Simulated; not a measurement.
Computed with an electronic-structure code on PBE0-D4/def2-TZVP structures; ΔE is electronic, products minus reactants. CBS: MP2 limit from def2 TZ/QZ plus the TZ coupled-cluster correction, frozen cores. Functionals use def2-TZVPP. B3LYP here is the variant with VWN-RPA as its local correlation; programs differ in this. HSE06 is defined as in plane-wave codes. Elements past krypton have def2 core potentials. For In, Sn outer-core shells are correlated without core-valence functions, which leaves a few kJ/mol of doubt a bond. One conformer a species, not always the lowest.

Consider the redistribution: `C[CH2][Sn][OH]` + `C[CH2][In]([OH])[OH]` → `C[CH2][Sn][CH2]C` + `[OH][In]([OH])[OH]`.

```
             level  ΔE (kJ/mol)  difference from CCSD(T)/CBS
       LDA (SPW92)         81.2                         15.4
            PBE-D4         74.3                          8.5
         revPBE-D4         68.5                          2.7
           BLYP-D4         74.8                          9.0
            B97M-V         72.6                          6.8
           PBE0-D4         68.4                          2.6
          B3LYP-D4         71.5                          5.7
        r2SCANh-D4         72.0                          6.2
        r2SCAN0-D4         69.3                          3.5
          HSE06-D4         68.3                          2.5
          BHLYP-D4         66.2                          0.4
      CAM-B3LYP-D4         71.7                          5.9
           ωB97X-V         68.0                          2.2
           ωB97M-V         68.9                          3.1
            B2PLYP         72.0                          6.2
          PBE-QIDH         65.3                         -0.5
               PBE         78.5                         12.7
            revPBE         78.0                         12.2
              BLYP         83.2                         17.4
            r2SCAN         75.1                          9.3
              PBE0         72.2                          6.4
             B3LYP         78.1                         12.3
           r2SCANh         73.3                          7.5
           r2SCAN0         70.7                          4.9
             HSE06         71.9                          6.1
             BHLYP         71.4                          5.6
         CAM-B3LYP         75.6                          9.8
           LC-ωPBE         68.3                          2.5
     CCSD/def2-SVP         52.7                        -13.1
  CCSD(T)/def2-SVP         54.0                        -11.8
     HF/def2-TZVPP         60.2                         -5.6
    MP2/def2-TZVPP         63.4                         -2.4
   CCSD/def2-TZVPP         61.6                         -4.2
CCSD(T)/def2-TZVPP         61.8                         -4.0
     HF/def2-QZVPP         61.1                         -4.7
    MP2/def2-QZVPP         66.0                          0.2
SCS-MP2/def2-QZVPP         65.0                         -0.8
      HF/CBS(def2)         61.2                         -4.6
     MP2/CBS(def2)         67.4                          1.6
    CCSD/CBS(def2)         65.5                         -0.3
       CCSD(T)/CBS         65.8                            0
```

Largest T1 diagnostic among the species: 0.017.

The D4 term adds −6.6 kJ/mol with B3LYP and −3.8 kJ/mol with PBE0; it sums over pairs of atoms, weighted by their polarisabilities, and B3LYP, whose exchange is more repulsive, gets the larger term. From BLYP to BHLYP (50 % exact exchange), in def2-TZVPP and without D4, ΔE moves by −11.8 kJ/mol.

CCSD(T)/CBS has its own doubt, a few kJ/mol and more with outer-core shells, so smaller differences from it don't rank the levels.

Wall-clock times of runs on species here (7 to 15 atoms): BLYP-D4/def2-TZVPP single point (4 runs), 2.3 to 5.5 s each on 2 to 4 threads, plus one NVIDIA H100 GPU for one of the runs; PBE0-D4/def2-TZVPP single point (4 runs), 2.3 to 8.5 s each on 2 to 4 threads, plus one NVIDIA H100 GPU for one of the runs; r2SCAN0-D4/def2-TZVPP single point (4 runs), 3.2 to 11 s each on 2 to 4 threads, plus one NVIDIA H100 GPU for one of the runs; wB97X-V/def2-TZVPP single point (4 runs), 3.4 to 18 s each on 2 to 4 threads, plus one NVIDIA H100 GPU for one of the runs; wB97M-V/def2-TZVPP single point (4 runs), 5.5 to 33 s each on 2 to 4 threads, plus one NVIDIA H100 GPU for one of the runs; PBE0-D4/def2-TZVP vibrational analysis (3 runs), 68 s to 4.6 min each on 2 to 4 threads, plus one NVIDIA H100 GPU for one of the runs. They ran on AMD EPYC 7R13 or Arm Neoverse V1 (where recorded). Some hosts and some GPUs were shared with other jobs. The program was a development build.
